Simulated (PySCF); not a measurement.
H₂Se₂Zn, SMILES [SeH][Zn][SeH]. Heavy atoms are numbered as in [Zn:1]([SeH:2])[SeH:4]. Hydrogens are named by the atom that carries them.

Coordinates come from a B3LYP-D3(BJ)/def2-SVP optimisation. One conformer was computed; it need not be the lowest.

Calculation: PySCF with PBE/def2-TZVPD.

Mulliken values depend strongly on the basis, most of all with diffuse functions as here. Atomic charges (e), one atom of each kind:

| atom | Mulliken | IAO | meta-Löwdin |
|---|---|---|---|
| Zn1 | -0.06 | (withheld) | 1.02 |
| Se2 (SeH) | -0.13 | (withheld) | -0.59 |
| H on Se2 | 0.16 | (withheld) | 0.08 |

Q: Some entries are withheld; supply them. (The exact figures need the calculation; the answer reports its results.)

A: 
- Zn1, IAO: 1.13
- Se2 (SeH), IAO: -0.63
- H on Se2, IAO: 0.07
